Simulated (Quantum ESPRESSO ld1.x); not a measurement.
All-electron atom: Fm3+ in [Rn] 5f11. Calculated with ld1.x of Quantum ESPRESSO 7.5: Dirac Kohn-Sham, PW91, spin-unpolarised, spherical densities, point nucleus; open shells are shared between the two j in proportion to 2j + 1.

Normalised radial functions P(r) = r R(r) (large component), r in bohr:

r,5p3/2,5f5/2,5f7/2
0.00217,0.0172,0.0000,0.0000
0.002917,0.0287,0.0000,0.0000
0.003922,0.0473,0.0000,0.0000
0.005231,0.0755,0.0000,0.0000
0.007033,0.1190,0.0001,0.0001
0.009455,0.1813,0.0002,0.0002
0.01261,0.2606,0.0006,0.0005
0.01696,0.3533,0.0017,0.0014
0.0228,0.4315,0.0046,0.0038
0.0304,0.4450,0.0116,0.0099
0.04088,0.3267,0.0287,0.0252
0.05496,0.0314,0.0662,0.0596
0.0733,-0.3587,0.1371,0.1261
0.09855,-0.6138,0.2584,0.2419
0.1325,-0.3931,0.4172,0.3973
0.1767,0.2891,0.5436,0.5269
0.2376,0.8577,0.5197,0.5165
0.3194,0.5119,0.2276,0.2461
0.4261,-0.5927,-0.2803,-0.2439
0.5728,-1.4336,-0.8038,-0.7648
0.7701,-1.2754,-1.0532,-1.0301
1.027,-0.6341,-0.9654,-0.9649
1.381,-0.1751,-0.6860,-0.7025
1.857,-0.0254,-0.3916,-0.4135
2.476,-0.0018,-0.1807,-0.1984
3.33,0.0000,-0.0615,-0.0712
4.476,0.0000,-0.0135,-0.0167

5p3/2: eigenvalue -289.51 eV, 3 radial nodes at r = 0.0563, 0.158, 0.369 bohr, <r> = 0.665 bohr, 90 % of the charge inside 0.945 bohr. 5f5/2: eigenvalue -35.755 eV, 1 radial node at r = 0.367 bohr, <r> = 1.05 bohr, 90 % of the charge inside 1.66 bohr. 5f7/2: eigenvalue -33.669 eV, 1 radial node at r = 0.373 bohr, <r> = 1.08 bohr, 90 % of the charge inside 1.72 bohr.

Cost: the run behind this took 1.1 s of wall time on one thread (processor not recorded).
